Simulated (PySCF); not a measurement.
F$_{6}$In$_{2}$, singlet, geometry from GFN2-xTB (such geometries of metal compounds can be far from the true shape) (all electrons, no relativity).

Input for PySCF:
```python
from pyscf import gto, scf, dft

mol = gto.M(
    atom='''
In    1.74099169   -0.01457952   -0.01075357
In   -1.74099169    0.01457952    0.01075357
F     0.01100929    1.31810804   -0.00467725
F     2.57153792    0.70450355    1.59715992
F     2.53945477   -0.74730434   -1.62872896
F    -0.01100929   -1.31810804    0.00467725
F    -2.55148641   -0.69320596    1.63384055
F    -2.55950628    0.73600675   -1.60227151
''',
    basis='3-21g',
    verbose=4,
)

mf = dft.RKS(mol)
mf.xc = 'mn12l'
mf.kernel()
mf.analyze()
```

### Question
Predict the nuclear repulsion energy from MN12L/3-21G (PySCF).

### Answer
1646.0305 Eh

### Question
Estimate the total energy that MN12L/3-21G returns for this input.

### Answer
-12022.1772 Eh

### Question
Estimate the HOMO energy that MN12L/3-21G returns for this input.

### Answer
-8.30 eV

### Question
Predict the number of basis functions from MN12L/3-21G.

### Answer
116
